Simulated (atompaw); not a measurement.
## Cu (Z = 29): PAW (atompaw) pseudisation with LDA (PW92), scalar-relativistic reference atom.

* Element: copper
* Generator: atompaw 4.2.0.5
* Type: PAW
* Functional: LDA (PW92)
* Relativity: scalar-relativistic
* Frozen core: [Ar]
* Valence charge: 11
* Reference configuration: 3d10 4s1 4p0
* Partial waves: 4s (bound): rc 3.00 bohr; 4s channel at 5 Ry: rc 3.00 bohr; 4p (bound, empty): rc 3.00 bohr; 4p channel at 0.3 Ry: rc 3.00 bohr; 3d (bound): rc 1.00 bohr; 3d channel at 3.6 Ry: rc 1.00 bohr
* Local potential: vpsmatchnc scheme with l = 3 at 0 Ry, radius 1.95 bohr
* Core correction: smooth core density matched at 2.35 bohr
* Augmentation charge: sinc compensation charge, radius 2.40 bohr; PAW radius 3.00 bohr; waves and projectors: custom polynom gramschmidtortho

All-electron outer shells of the reference configuration (LDA (PW92), scalar-relativistic, ld1.x):

```csv
shell,level (eV),outermost node (bohr),outermost maximum (bohr)
3s,-114.15,0.29,0.61
3p,-72.03,0.26,0.62
3d,-5.32,–,0.60
4s,-4.86,0.89,2.24
4p,-0.78,0.98,3.52
```

(1) Does the generator finish with these settings?

Results:

(1) No. atompaw 4.2.0.5 stopped with "atompaw: The overlap operator has at least one negative eigenvalue!": the overlap operator built from these waves and projectors is not positive definite.

Timing: the atompaw run behind this lasted 7 s of wall time on one thread (processor not recorded).
